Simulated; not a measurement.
Q: These are the eigenvalues of the occupied orbitals of an atom or ion with whole-number occupations (Ry). All-electron calculation, scalar-relativistic Kohn-Sham, PBE, spin-polarised, spherical densities, point nucleus. Program: a radial shooting solver on a logarithmic mesh with Libxc functionals.

| orbital | eigenvalue |
|---|---|
| 1s down | -9480.930 |
| 1s up | -9480.930 |
| 2s up | -1802.811 |
| 2s down | -1802.809 |
| 2p up | -1472.392 |
| 2p down | -1472.391 |
| 3s up | -462.0543 |
| 3s down | -462.0052 |
| 3p up | -371.3521 |
| 3p down | -371.3002 |
| 3d up | -298.2781 |
| 3d down | -298.2375 |
| 4s up | -121.3219 |
| 4s down | -121.2904 |
| 4p up | -91.77343 |
| 4p down | -91.74763 |
| 4d up | -63.98416 |
| 4d down | -63.95548 |
| 4f up | -35.18468 |
| 4f down | -35.13803 |
| 5s up | -28.19049 |
| 5s down | -28.03615 |
| 5p up | -18.90007 |
| 5p down | -18.69727 |
| 5d up | -9.64451 |
| 5d down | -9.39857 |
| 6s up | -4.98216 |
| 6s down | -4.74368 |
| 6p up | -2.79940 |
| 6p down | -2.62344 |
| 5f up | -1.32952 |
| 5f down | -1.08776 |

Which element is it, and in what charge state? The configuration may be excited. Open shells, if any, are filled with parallel spins first.

A: Z = 96, curium, charge +2: Cm2+ in [Rn] 5f8. The list shows which subshells hold electrons but not how many an open one holds; the 1s level, -4740.5 hartree, gives Z - s = 97.4 by -(Z - s)^2/2, which with screening and relativity narrows Z to a few neighbours, and the depths of the outer levels then fix element, charge and occupations together.

Run time: the run behind this took 0.4 s of wall time on one thread (processor not recorded).
